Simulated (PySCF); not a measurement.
## Vertical ionisation of several complexes

Computed with PySCF 2.14.0, BP86, def2-SVP on the ligands and scalar-relativistic core potentials on the metal (def2; Stuttgart 1997 for actinides; CRENBL for Ra), no spin-orbit coupling, vacuum. One electron is taken off at the relaxed geometry; the lower of the one or two spin states computed is given. Charges are Mulliken's.

```json
{"compound": "[Pb(CCH)3]−", "state": "singlet", "point group": "C3v", "M–first ligand (Å)": "2.351", "ionisation energy (eV)": "3.82", "−ε(HOMO) (eV)": "1.43", "state after": "doublet", "change of charge on M (e)": "0.34", "spin on M after (e)": "0.26"}
{"compound": "[PbF5]−", "state": "singlet", "point group": "C2v", "M–first ligand (Å)": "2.085", "ionisation energy (eV)": "6.47", "−ε(HOMO) (eV)": "3.08", "state after": "doublet", "change of charge on M (e)": "0.16", "spin on M after (e)": "-0.04"}
{"compound": "[TaOCl4]−", "state": "singlet", "point group": "C3v", "M–first ligand (Å)": "1.759", "ionisation energy (eV)": "5.28", "−ε(HOMO) (eV)": "2.33", "state after": "doublet", "change of charge on M (e)": "0.15", "spin on M after (e)": "-0.06"}
{"compound": "[WOF5]−", "state": "singlet", "point group": "nearly C4v", "M–first ligand (Å)": "1.743", "ionisation energy (eV)": "6.63", "−ε(HOMO) (eV)": "3.22", "state after": "doublet", "change of charge on M (e)": "0.21", "spin on M after (e)": "-0.08"}
```

(1) What follows for compound [Bi(NH2)4]−, state singlet, point group C2v, M–first ligand (Å) 2.340?

One start shape was tried for each compound. Distances are means of the shortest metal–ligand contacts. Open shells may have lower solutions than those found. Not shown here to be minima: [TaOCl4]−. Where the spin on M lies well between 0 and 1 the hole is shared, which such functionals overdo.

## Answers

(1) ionisation energy (eV): 2.13, −ε(HOMO) (eV): -0.68, state after: doublet, change of charge on M (e): 0.16, spin on M after (e): -0.01.

Time and hardware: 17 timed runs behind this (inputs of 6 to 13 atoms) needed 6.1 s to 3.6 min of wall time each (median 53 s), on 2 threads of various Arm Neoverse and Intel Xeon processors. The hosts were shared, so the times are rough.
